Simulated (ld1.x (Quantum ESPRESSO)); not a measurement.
## Building the PAW potential for Am (Z = 95) (PBEsol, scalar-relativistic).

ld1.x (Quantum ESPRESSO) 7.5 input, shortened:

```
&input
   title='Am', zed=95., rel=1, dft='PBESOL', iswitch=3,
   config='[Rn] 5f6 6d1 7s2 7p0'
 /
 &inputp
   pseudotype=3, lpaw=.true., tm=.true., lloc=-2, rcloc=2.20,
   nlcc=.true., new_core_ps=.true.,
   which_augfun='BESSEL', rmatch_augfun=1.70
 /
6
6S  1  0   2.00   0.00  2.15  2.30  0.0
7S  2  0   2.00   0.00  2.15  2.30  0.0
6P  2  1   6.00   0.00  2.50  3.00  0.0
7P  3  1   0.00   0.00  2.50  3.00  0.0
6D  3  2   1.00   0.00  2.85  3.30  0.0
6D  3  2   0.00   0.65  2.85  3.30  0.0
 &test
   configts(1)='6s2 6p6 6d1 7s2 7p0'
 /
```

All-electron outer shells of the reference configuration (PBEsol, scalar-relativistic, ld1.x):

| shell | level (eV) | outermost node (bohr) | outermost maximum (bohr) |
| --- | --- | --- | --- |
| 5d | -115.60 | 0.41 | 0.75 |
| 6s | -54.09 | 0.73 | 1.26 |
| 6p | -25.36 | 0.83 | 1.50 |
| 5f | -6.01 | 0.41 | 0.95 |
| 7s | -4.48 | 1.64 | 3.31 |
| 6d | -2.13 | 1.00 | 2.27 |
| 7p | -1.09 | 2.09 | 4.81 |

Calculated quality:

- Configuration tests: test run stopped at test 1 of 7 (negative rho)
- Lowest eigenvalue of the overlap operator: -0.35 (p channel); it is negative, so in a basis up to 400 Ry S is not positive definite and the file is unfit for use

The ghost test of this file was not conclusive. Its overlap operator is not positive definite in a basis up to 400 Ry (lowest eigenvalue p -0.35), so the file is unfit for use: the generalised eigenproblem breaks down once the basis is large enough, and its test numbers describe a broken file.

Generation and tests took about 1.6 s on one core of a shared server CPU.
